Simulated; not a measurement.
Caution: the highest occupied level lies above zero: the isolated polyanion is unbound against loss of an electron, or held by its Coulomb barrier alone, so the level follows the basis.  By single points with B3LYP-D3(BJ)/def2-SVP this is an excited spin state. This state lies 2.71 eV above the relaxed state of multiplicity 1. def2 core potentials replace the inner electrons of W. The geometry has C4v symmetry (within 0.05 Å) and had no frequency check at the DFT level, so a distortion to lower symmetry isn't ruled out.

B3LYP has the VWN-RPA correlation part, as in Gaussian. 

# O32W10 (charge -4) (charge -4, multiplicity 3)

Level of theory: B3LYP-D3(BJ)/def2-SVP // PBE-D3(BJ)/def2-SVP.

```yaml
highest_occupied_spin_orbital: 5.38 eV
total_energy: -3078.8546 Ha
cost: very roughly 80 core-minutes
```

```xyz
42

W      2.3904     0.0015     1.9120
W     -2.3905    -0.0020     1.9109
W     -0.0019     2.3903     1.9117
W      0.0018    -2.3908     1.9108
W     -0.0007    -0.0008     4.4419
O      4.1051     0.0030     2.1967
O     -4.1052    -0.0036     2.1960
O     -0.0033     4.1048     2.1971
O      0.0031    -4.1054     2.1959
O     -0.0008    -0.0010     6.1936
O     -0.0002    -0.0004     1.7943
O      1.8696     1.8696     1.9224
O      1.8696    -1.8701     1.9217
O     -1.8700     1.8694     1.9221
O     -1.8698    -1.8701     1.9217
O      1.8285    -0.0027     3.8397
O     -1.8290     0.0017     3.8398
O      0.0021     1.8280     3.8400
O     -0.0023    -1.8291     3.8395
W      2.3662     0.0009    -1.9357
W     -2.3659    -0.0003    -1.9367
W     -0.0007     2.3666    -1.9360
W      0.0008    -2.3660    -1.9370
W      0.0006     0.0008    -4.3443
O      4.0876     0.0019    -2.1807
O     -4.0874    -0.0012    -2.1821
O     -0.0014     4.0881    -2.1810
O      0.0015    -4.0874    -2.1826
O      0.0009     0.0012    -6.0958
O      0.0000     0.0003    -1.9349
O      1.8742     1.8741    -1.9178
O      1.8739    -1.8741    -1.9185
O     -1.8739     1.8747    -1.9184
O     -1.8741    -1.8736    -1.9191
O      1.8697    -0.0013    -3.8516
O     -1.8689     0.0025    -3.8522
O      0.0023     1.8700    -3.8516
O     -0.0015    -1.8688    -3.8523
O      2.3491    -0.0010     0.0056
O     -2.3493     0.0009     0.0048
O      0.0010     2.3495     0.0055
O     -0.0014    -2.3498     0.0047
```
Charge -4, spin multiplicity 3.
